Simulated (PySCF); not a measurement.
**Frontier levels across methods**

Species: C6H4ClF.
Z-matrix (Å and degrees, PBE0-D3(BJ)/def2-SVP geometry), rows numbered from 1:
```
F 
C   1  1.3311
C   2  1.3899  1  119.22
C   3  1.3922  2  119.23  1  -179.87
C   4  1.3948  3  119.70  2    -0.03
Cl  5  1.7321  4  119.71  3   179.96
C   5  1.3948  4  120.68  3    -0.03
C   2  1.3899  1  119.30  3  -179.97
H   3  1.0913  2  119.44  1     0.10
H   4  1.0909  3  120.57  2   179.94
H   7  1.0909  5  119.72  4  -179.97
H   8  1.0913  2  119.48  1    -0.12
```

Basis pcSseg-1 throughout (PySCF), one geometry. Geometry: PBE0-D3(BJ)/def2-SVP; no solvent, vibrations or thermal averaging.

How do the orbital energies, the gap and the dipole change with the method?

```tsv
method	kind	HOMO (eV)	LUMO (eV)	gap (eV)	μ (D)	SCF cycles
OPBE	GGA	-6.06	-1.68	4.37	0.41	15
PBE	GGA	-6.06	-1.78	4.29	0.36	15
KT3	GGA	-6.09	-1.70	4.38	0.34	15
KT2	GGA	-6.10	-1.76	4.34	0.33	15
LDA	LDA	-6.27	-2.03	4.24	0.30	14
PBE0	global hybrid	-7.17	-0.92	6.25	0.30	14
mPW1PW91	global hybrid	-7.20	-0.94	6.26	0.28	14
HF	Hartree–Fock	-9.33	2.64	11.97	0.19	12
```

The HOMO spans 3.27 eV, from OPBE down to HF, and the gap runs from 4.24 eV (LDA) to 11.97 eV (HF). Over the methods OPBE (0 %), PBE (0 %), KT3 (0 %), KT2 (0 %), LDA (0 %), PBE0 (25 %), mPW1PW91 (25 %), HF (100 %), a straight line through the gap against the share of exact exchange rises by 0.76 eV for each 10 % (correlation coefficient 1.000). The dipole ranges from 0.19 D (HF) to 0.41 D (OPBE). This basis has no diffuse functions.

The vertical ΔSCF ionisation energy at CAM-B3LYP/def2-SVPD is 9.16 eV; −ε(HOMO) comes closest to it with HF (9.33 eV).

Time and hardware: 8 timed runs behind this (inputs of 12 atoms) needed 7.3 to 88 s of wall time each (median 18 s), on one thread (processor not recorded). For example: HF/pcSseg-1 NMR shielding, 7.3 s; mPW1PW91/pcSseg-1 NMR shielding, 14 s; LDA/pcSseg-1 NMR shielding, 16 s; KT3/pcSseg-1 NMR shielding, 20 s; OPBE/pcSseg-1 NMR shielding, 21 s; TDDFT CAM-B3LYP/def2-SVPD, 88 s. This isn't a like-for-like benchmark.
